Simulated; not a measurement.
Program: an electronic-structure code. Geometries: PBE0-D4/def2-TZVP. ΔE: electronic, gas phase. CCSD(T)/CBS is the MP2 limit (def2-TZVPP, def2-QZVPP) plus CCSD(T) − MP2 in def2-TZVPP, frozen cores. This one scheme is used for every species. Functionals use def2-TZVPP. def2 core potentials past Kr. For Sb outer-core shells are correlated without core-valence functions, which leaves a few kJ/mol of doubt a bond. One conformer a species, not always the lowest.

`CO[SiH](C)[SiH3]` + `[SbH3]` → `C[SiH]([SiH3])[SbH2]` + CH₃OH  (formal exchange of groups at the Si–O bond)

`CO[SiH](C)[SiH3]`:

Cartesian coordinates in Å:
```
C -1.405 -0.160 -1.962
O -0.247 0.276 -1.292
Si -0.121 0.294 0.354
C -0.198 -1.426 1.083
Si 1.914 1.352 0.821
H -1.547 -1.242 -1.858
H -2.303 0.346 -1.587
H -1.297 0.071 -3.023
H -1.259 1.084 0.921
H 0.607 -2.056 0.698
H -1.152 -1.910 0.858
H -0.101 -1.376 2.172
H 2.101 1.447 2.297
H 3.054 0.574 0.262
H 1.953 2.727 0.255
```

`[SbH3]`:

```xyz
4

Sb    0.169    0.281   -0.642
H     1.315   -0.173    0.539
H    -0.692   -1.177   -0.428
H    -0.791    1.069    0.531
```

`C[SiH]([SiH3])[SbH2]`:

```xyz
13

C    -0.167   -1.381   -1.426
Si    0.655   -0.139   -0.278
Si   -0.653    1.770    0.033
Sb    1.132   -1.257    1.999
H    -0.335   -0.940   -2.411
H    -1.133   -1.697   -1.025
H     0.457   -2.269   -1.550
H     1.980    0.259   -0.838
H    -1.946    1.383    0.662
H    -0.953    2.464   -1.252
H     0.047    2.724    0.933
H     1.439    0.256    2.731
H    -0.523   -1.173    2.422
```

CH₃OH:

Z-matrix (Å, degrees):
```
C
O 1 1.409
H 1 1.097 2 112.4
H 1 1.090 2 107.0 3 -118.5
H 1 1.097 2 112.4 3 123.0
H 2 0.959 1 108.5 3 -61.6
```

```
             level  ΔE (eV)
            B2PLYP     0.55
            r2SCAN     0.48
    MP2/def2-TZVPP     0.45
   CCSD/def2-TZVPP     0.55
     HF/def2-QZVPP     0.74
SCS-MP2/def2-QZVPP     0.49
      HF/CBS(def2)     0.74
    CCSD/CBS(def2)     0.46
```

(1) What does CCSD(T)/CBS give? (An estimate is asked.)

Largest T1 diagnostic among the species: 0.014.

Answers

(1) The calculation gave: +0.43 eV. The listed levels differ from it by 0.12, 0.05, 0.02, 0.12, 0.31, 0.06, 0.31, 0.03 eV.

The D4 term adds −0.05 eV with B3LYP and −0.03 eV with PBE0; it sums over pairs of atoms, weighted by their polarisabilities, and B3LYP, whose exchange is more repulsive, gets the larger term. In def2-TZVPP, CCSD(T) changes the Hartree–Fock value by −0.21 eV (the triples alone add −0.04 eV) and MP2 changes it by −0.27 eV.

B3LYP here is the variant with VWN-RPA as its local correlation; programs differ in this.

CCSD(T)/CBS has its own doubt, a few kJ/mol and more with outer-core shells, so smaller differences from it don't rank the levels.

Wall times of runs on species here (4 to 15 atoms): PBE0-D4/def2-TZVPP single point (4 runs), 0.35 to 8 s each on 2 to 4 threads, plus one NVIDIA H100 GPU for one of the runs; CCSD(T)/def2-TZVPP single point (4 runs), 5.5 s to 10 min each on 2 to 4 threads, plus one NVIDIA H100 GPU for one of the runs; PBE0-D4/def2-TZVP relaxation (4 runs), 1.9 to 65 s each on 2 to 4 threads, plus one NVIDIA H100 GPU for one of the runs; PBE0-D4/def2-TZVP vibrational analysis (3 runs), 3.5 s to 5.2 min each on 2 to 4 threads; MP2/def2-QZVPP single point (2 runs), 11 to 54 s each on 2 to 4 threads, plus one NVIDIA H100 GPU for one of the runs; CCSD(T)/def2-QZVPP single point (2 runs), 8.5 to 87 s each on 2 threads. They ran on AMD EPYC 7R13 or Arm Neoverse N1 (where recorded). Some hosts and some GPUs were shared, and the program was a development build.
